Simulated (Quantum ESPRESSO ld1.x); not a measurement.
Problem. The aim is the plutonium ion Pu+ in [Rn] 5f6 7s1. What will ld1.x (Quantum ESPRESSO 7.5) do with this input?

```
 &input
    zed=94.0,
    iswitch=1,
    rel=1,
    dft='PBE',
    config='[Rn] 5f6 7s1',
    rmax=5000.0,
    prefix='ld1',
    max_out_wfc=37,
    file_charge='ld1.rho',
 /
```

Solution. Harmless. The energy moves by less than 1e-5 hartree against the default mesh (-29570.821 hartree).

Output (excerpt):

```
     Program LD1 v.7.5 starts

     --------------------------- All-electron run ----------------------------

     scalar relativistic calculation

     atomic number is 94.00
     dft =PBE   lsd =0 sic =0 latt =0  beta=0.20 tr2=1.0E-14
     Exchange-correlation= PBE
                           (   1   4   3   4   0   0   0)
     mesh =2633 r(mesh) =4977.61041 a.u. xmin = -8.00 dx = 0.00800
     1 Ry =  13.60569312 eV, c = 137.03599908

     n l     nl                  e(Ry)          e(Ha)          e(eV)
     1 0     1S 1( 2.00)     -8997.4544     -4498.7272   -122416.6029
     2 0     2S 1( 2.00)     -1696.4466      -848.2233    -23081.3322
     2 1     2P 1( 6.00)     -1397.2287      -698.6144    -19010.2650
     3 0     3S 1( 2.00)      -431.5339      -215.7669     -5871.3176
     3 1     3P 1( 6.00)      -348.9720      -174.4860     -4748.0057
     4 0     4S 1( 2.00)      -111.5926       -55.7963     -1518.2943
     4 1     4P 1( 6.00)       -84.6682       -42.3341     -1151.9698
     3 2     3D 1(10.00)      -280.0611      -140.0305     -3810.4250
     5 0     5S 1( 2.00)       -25.2431       -12.6215      -343.4493
     5 1     5P 1( 6.00)       -16.8386        -8.4193      -229.1011
     4 2     4D 1(10.00)       -58.4988       -29.2494      -795.9161
     6 0     6S 1( 2.00)        -4.0586        -2.0293       -55.2205
     5 2     5D 1(10.00)        -8.2383        -4.1192      -112.0879
     4 3     4F 1(14.00)       -31.0577       -15.5289      -422.5622
     6 1     6P 1( 6.00)        -2.1016        -1.0508       -28.5939
     5 3     5F 1( 6.00)        -0.5962        -0.2981        -8.1113
     7 0     7S 1( 1.00)        -0.6561        -0.3280        -8.9266

     final scf error:  4.6E-15 reached in  33 iterations

     Etot =  -59141.642657 Ry,  -29570.821329 Ha, -804663.040782 eV

     Ekin =   70327.986966 Ry,   35163.993483 Ha,  956861.008617 eV
     Encl = -150394.833673 Ry,  -75197.416837 Ha,-2046225.954244 eV
     Eh   =   21906.660088 Ry,   10953.330044 Ha,  298055.294507 eV
     Exc  =    -981.456038 Ry,    -490.728019 Ha,  -13353.389662 eV
```

Run on one thread of a shared host, so times are rough (Intel(R) Xeon(R) Processor @ 2.60GHz): 0.8 s of CPU time, 0.88 s wall, 33 iterations on 2633 mesh points.
